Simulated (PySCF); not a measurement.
This PySCF input asks for the NMR shieldings of SMILES C(C)[O][GeH2][C](F)(F)F, C$_{3}$H$_{7}$F$_{3}$GeO; the geometry comes from GFN2-xTB.

```python
import basis_set_exchange as bse
import numpy as np
from pyscf import gto, dft
from pyscf.prop import nmr

atoms = """
C    -2.387108   -0.616290    0.643630
C    -1.194123    0.310652    0.483288
O    -0.503367   -0.057279   -0.711036
Ge    1.027360    0.445059   -1.324882
C     2.454971   -0.063386    0.030447
F     2.638249   -1.393394    0.084950
F     2.121519    0.327910    1.277885
F     3.656093    0.480188   -0.222388
H    -2.048740   -1.646859    0.708769
H    -3.048392   -0.522949   -0.213590
H    -2.932677   -0.360683    1.547840
H    -1.529902    1.350422    0.404432
H    -0.531361    0.223938    1.350571
H     1.135466    1.938588   -1.538131
H     1.137598   -0.407926   -2.543697
"""
names = dict.fromkeys(["C", "O", "Ge", "F", "H"], "pcSseg-1")
basis = {el: gto.basis.parse(bse.get_basis(n, elements=[el], fmt="nwchem")) for el, n in names.items()}
mol = gto.M(atom=atoms, basis=basis, charge=0, verbose=0)
mf = dft.RKS(mol, xc="PBE0")
mf.grids.level = 2
mf.grids.alignment = dft.numint.BLKSIZE   # the property module wants whole blocks of grid points
mf.conv_tol = 1e-9
mf.kernel()

calc = nmr.RKS(mf)   # GIAO
C = mf.mo_coeff
Co = C[:, mf.mo_occ > 0]
resp = mf.gen_response(singlet=True, hermi=2)
def vind(x):   # induced exchange potential for any number of trial vectors
    d = np.einsum("pi,xij,qj->xpq", C, 2 * x.reshape(-1, C.shape[1], Co.shape[1]), Co, optimize=True)
    return np.einsum("xpq,pi,qj->xij", resp(d - d.transpose(0, 2, 1)), C, Co, optimize=True).ravel()
mo1, _ = nmr.rhf.solve_mo1(calc, with_cphf=vind)
sigma = calc.kernel(mo1)
for i, s in enumerate(sigma):   # ppm
    w = np.linalg.eigvalsh((s + s.T) / 2)
    print("%2d %-2s iso %8.1f  s11 %8.1f  s22 %8.1f  s33 %8.1f" % (i, mol.atom_pure_symbol(i), w.mean(), *w))
```

Q: What are the results?

A: 
```
 0 C  iso    166.0  s11    147.6  s22    164.6  s33    185.9
 1 C  iso    119.2  s11     85.7  s22    103.3  s33    168.4
 2 O  iso    309.4  s11    275.1  s22    318.9  s33    334.1
 3 Ge iso   1392.5  s11   1275.8  s22   1363.8  s33   1537.7
 4 C  iso     47.7  s11     41.9  s22     45.8  s33     55.4
 5 F  iso    240.9  s11    145.1  s22    244.8  s33    332.8
 6 F  iso    240.4  s11    145.0  s22    240.2  s33    336.0
 7 F  iso    243.1  s11    148.0  s22    252.1  s33    329.3
 8 H  iso     30.1  s11     26.2  s22     29.1  s33     35.1
 9 H  iso     30.2  s11     26.4  s22     28.4  s33     35.7
10 H  iso     30.7  s11     26.7  s22     27.6  s33     37.8
11 H  iso     27.7  s11     22.5  s22     27.5  s33     33.0
12 H  iso     27.4  s11     21.0  s22     29.6  s33     31.6
13 H  iso     26.4  s11     20.1  s22     21.8  s33     37.4
14 H  iso     26.8  s11     20.0  s22     22.1  s33     38.2
```

These numbers come from an equivalent density-fitted implementation of the same equations, which agrees with the script to about 0.01 ppm for H and up to a few tenths of a ppm for heavy atoms, so last digits may differ.

Relativistic effects, spin–orbit coupling among them, are left out; they matter for Ge and for the light atoms bonded to it.

Size and cost of the density-fitted run: 195 basis functions, 39 s wall time on 1 thread of an Arm Neoverse V1, shared host; peak memory 0.83 GiB.
